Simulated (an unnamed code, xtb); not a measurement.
Pulling on the C2–H3 bond in C3H9Al (SMILES [CH3][Al]([CH3])[CH3]) (multiplicity 1 held, fragments rigid). Energies count from the point at 1.096 Å.
Geometry at that point (charge 0, multiplicity 1):
```tsv
atom	x (Å)	y (Å)	z (Å)
Al	-0.0055	0.0032	0.0062
C	-1.3769	-1.3916	-0.1469
H	-1.2576	-1.9368	-1.0905
H	-2.3859	-0.9691	-0.1662
H	-1.3341	-2.1292	0.6576
C	-0.1504	1.6461	-1.0564
H	0.7909	1.8814	-1.5628
H	-0.3671	2.5023	-0.4073
H	-0.9382	1.6049	-1.8119
C	1.5299	-0.2559	1.2001
H	2.1111	0.6553	1.3582
H	2.2124	-1.0053	0.7825
H	1.2241	-0.6366	2.1792
```

| level | energy at R = 3.508 Å (kcal/mol) | cost |
|---|---|---|
| GFN2-xTB | 119.52 | - |
| R-HF/cc-pV(D+d)Z | 176.60 | - |
| U-HF/cc-pV(D+d)Z | 84.24 | - |
| R-MP2/cc-pV(D+d)Z | 145.49 | - |
| U-MP2/cc-pV(D+d)Z | 106.40 | - |
| R-SCS-MP2/cc-pV(D+d)Z | 138.22 | - |
| U-SCS-MP2/cc-pV(D+d)Z | 107.07 | - |
| R-CCSD/cc-pV(D+d)Z | 118.16 | - |
| U-CCSD/cc-pV(D+d)Z | 105.93 | - |
| R-CCSD(T)/cc-pV(D+d)Z | 93.53 | - |
| U-CCSD(T)/cc-pV(D+d)Z | 106.60 | - |
| CASSCF(2,2)/cc-pV(D+d)Z | 95.30 | - |
| SC-NEVPT2 on CASSCF(2,2)/cc-pV(D+d)Z | 104.90 | ×1 |
| FIC-NEVPT4(SD) on CASSCF(2,2)/cc-pV(D+d)Z | 105.50 | ×1 |
| FIC-MRCISD on CASSCF(2,2)/cc-pV(D+d)Z | 103.87 | - |
| FIC-MRCISD+Q on CASSCF(2,2)/cc-pV(D+d)Z | 105.57 | ×2 |

The rows run from 84.24 (U-HF/cc-pV(D+d)Z) to 176.60 kcal/mol (R-HF/cc-pV(D+d)Z). In cc-pV(D+d)Z the value moves R-HF 176.60, R-MP2 145.49, R-CCSD 118.16, R-CCSD(T) 93.53, a shift of -83.07 from R-HF to R-CCSD(T). With the bond stretched this far, restricted coupled cluster fails: R-CCSD ends too high and R-CCSD(T) too low (the correlated multireference rows give 103.87 to 105.57 kcal/mol), so neither value is the bond's true energy.

Restricted levels (R-, RO-) in cc, def2 and unpolarised 6-31G sets keep to the state of the molecule at rest. Unrestricted levels (U-) break spin symmetry where that is lower. Active spaces are followed from a long bond inwards. Curves can end on different states.

Correlated levels freeze the cores.

Doubts at one or more of the structures used: a restricted determinant that unrestricted orbitals would lower (R-HF/cc-pV(D+d)Z, R-MP2/cc-pV(D+d)Z, R-SCS-MP2/cc-pV(D+d)Z, R-CCSD/cc-pV(D+d)Z, R-CCSD(T)/cc-pV(D+d)Z); a spin-contaminated determinant (U-HF/cc-pV(D+d)Z, U-MP2/cc-pV(D+d)Z, U-SCS-MP2/cc-pV(D+d)Z, U-CCSD/cc-pV(D+d)Z, U-CCSD(T)/cc-pV(D+d)Z); other coupled-cluster roots lie near (R-CCSD/cc-pV(D+d)Z, R-CCSD(T)/cc-pV(D+d)Z); T1 above 0.05 (R-CCSD/cc-pV(D+d)Z, R-CCSD(T)/cc-pV(D+d)Z).

Run with the unnamed code with Gaussian orbitals; xtb for the GFN methods.  The GFN methods have no spin term and hold the electronic entropy of 300 K.

Costs are rough ratios of core time to SC-NEVPT2 on CASSCF(2,2)/cc-pV(D+d)Z (about 20 s over the structures, on one shared machine); a dash marks a level with no comparable run of its own.
